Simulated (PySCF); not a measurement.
Predicted microwave data (B3LYP/def2-SVPD in PySCF (dipole) on a GFN2-xTB geometry, gas phase) for one isomer of C3H4N2OS:

```
Rotational constants : A = 7224, B = 1575, C = 1304 MHz
Dipole components    : |μa| = 0.80 D, |μb| = 2.03 D, |μc| = 0.00 D
Inertial defect      : -3.18 u·Å²
κ                    : -0.91
```

Question: Which candidate fits, each taken in the one conformer that was computed?
A. `[CH3:1][S:2][c:3]1[n:4][n:5][cH:6][o:7]1` with C1–S2–C3–N4 0°
B. `[CH3:1][O:2][c:3]1[cH:4][s:5][n:6][n:7]1` with C1–O2–C3–C4 180°

Answer: B. It is COc1csnn1, a near-prolate asymmetric top, point group Cs. The candidates at the same level (rigid rotor, commonest isotopes):

```tsv
SMILES	A (MHz)	B (MHz)	C (MHz)	μa (D)	μb (D)	μc (D)	Δ (u·Å²)	point group	rotor
COc1csnn1	7224	1575	1304	0.80	2.03	0.00	-3.18	Cs	near-prolate asymmetric top
CSc1nnco1	6194	1669	1326	1.27	1.43	0.00	-3.19	Cs	asymmetric top
```

`CSc1nnco1` has A 14 % too low. In the right answer the mirror of this Cs structure is the ab plane, so μc vanishes by symmetry (the 0.01 D computed is a residue). No structure here is proved a minimum.

Of two timed runs behind this (TDDFT B3LYP/def2-SVPD; inputs of 11 atoms), the shorter took 22 s of wall time and the longer 41 s, on one thread of Arm Neoverse V1 (where recorded). Some hosts were shared, so the times are rough.
